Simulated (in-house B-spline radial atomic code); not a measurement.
A calculation on the radon ion Rn⁸⁺ (an excited or competing configuration): its settings, and results tabulated from the run. Computed with an all-electron radial atomic-structure program (B-spline basis): Dirac-Hartree-Fock, average of the jj configuration, Fermi nucleus of rms radius 5.6915 fm.

In the input, a minus or plus after the letter marks the j = l - 1/2 or j = l + 1/2 subshell.

Command:
```bash
python run_scf.py task.json out
```
Settings (nuclear radius in fm, mass in u):
```
Z                86
configuration    1s2 2s2 2p6 3s2 3p6 3d10 4s2 4p6 4d-3 4d+6 4f14 5s2 5p6 5d10 8d+1
hamiltonian      dirac
method           hf
spin_polarised   False
nucleus          fermi
rms_radius       5.6915
atomic_mass      222.01758
speed_of_light   137.035999084
```

Output (hartree, bohr):
```
 radial grid: 70 intervals, B-splines of order 8, outer radius 34.9425 bohr

 iter        energy (Eh)    residual
    1      -23547.952060    1.25e+00
    2      -23560.962472    4.23e-01
    3      -23563.182972    1.14e-01
    4      -23563.315650    3.78e-02
    5      -23563.330115    9.64e-03
    6      -23563.331354    3.84e-03
    7      -23563.331510    9.75e-05
    8      -23563.331510    1.31e-05
    9      -23563.331510    9.31e-07
   10      -23563.331510    8.99e-08

 total energy                    -23563.33151
 kinetic                           27904.2176
 electron-nucleus                 -59645.1087
 electron-electron                  8177.5596

 first-order corrections (not in the total)
   Gaunt                            32.8236
   retardation                      -3.4759
   frequency dependence             -0.7174
   self-energy                      25.4721
   Uehling                          -5.7562
   Wichmann-Kroll                    0.2823
   recoil                            0.0342

 orbital      occ     eigenvalue          <r>       <r^2>       <1/r>       <r^4>     <1/r^3>       r_max    small
 1s1/2      2.000     -3646.6972    0.0150432  0.00031531      109.17 2.78755e-07           -    0.009128  1.09e-01
 2s1/2      2.000      -674.3200    0.0624939  0.00469334      27.243 3.90601e-05           -     0.05362  2.54e-02
 2p1/2      2.000      -647.8429    0.0510905  0.00328579     27.1526 2.28831e-05           -     0.03895  2.54e-02
 2p3/2      4.000      -546.6462    0.0604771  0.00445651     21.0736 3.90585e-05     27646.9      0.0471  2.21e-02
 3s1/2      2.000      -172.1805      0.16227   0.0302842     9.98347  0.00139243           -      0.1508  8.64e-03
 3p1/2      2.000      -160.2490     0.153185   0.0274541     9.87981  0.00120114           -      0.1404  8.57e-03
 3p3/2      4.000      -137.0821     0.170116   0.0336449     8.28943  0.00177813     6691.41      0.1566  7.60e-03
 3d3/2      4.000      -117.8970     0.147728   0.0256296     8.16422  0.00116425     1172.96      0.1214  7.44e-03
 3d5/2      6.000      -113.1480     0.152637   0.0272237     7.82962  0.00129545     940.028      0.1257  7.20e-03
 4s1/2      2.000       -46.3884     0.355292    0.142506      4.2549   0.0291225           -      0.3375  3.03e-03
 4p1/2      2.000       -40.9577     0.355277    0.143617      4.1449   0.0302832           -      0.3345  2.93e-03
 4p3/2      4.000       -35.1816     0.388408    0.171363     3.61989   0.0429928     1711.06      0.3659  2.59e-03
 4d3/2      3.000       -26.6172     0.391158     0.17692     3.41777   0.0496014     277.567      0.3562  2.37e-03
 4d5/2      6.000       -25.5224     0.399164    0.183425     3.31219   0.0520985     218.027      0.3651  2.29e-03
 4f5/2      6.000       -14.1704     0.397823     0.18648     3.00835   0.0636938     50.7511      0.3172  1.94e-03
 4f7/2      8.000       -14.0172     0.402889     0.19098     2.96435   0.0665018     47.9089      0.3218  1.90e-03
 5s1/2      2.000       -12.9996      0.76511    0.653494     1.81813    0.600717           -      0.7178  8.73e-04
 5p1/2      2.000       -10.9644     0.801768    0.720451     1.71342    0.742012           -      0.7441  7.96e-04
 5p3/2      4.000        -9.6748     0.872205    0.851478      1.5336     1.03207     357.626      0.8101  6.94e-04
 5d3/2      4.000        -6.5531     0.986566     1.10219     1.34187     1.80772     50.1373       0.893  5.62e-04
 5d5/2      6.000        -6.3759      1.01379     1.16009     1.28556     1.99143     36.7485      0.9141  5.16e-04
 8d5/2      1.000        -1.1440      5.63913     35.4735    0.241161     1648.82     1.94218        6.09  4.50e-05
```

Time taken, with all properties: 1.6 s on 1 thread of Arm Neoverse V1, on a shared host.

For the Dirac Hamiltonian the kinetic term is c α·p + (β - 1)c².
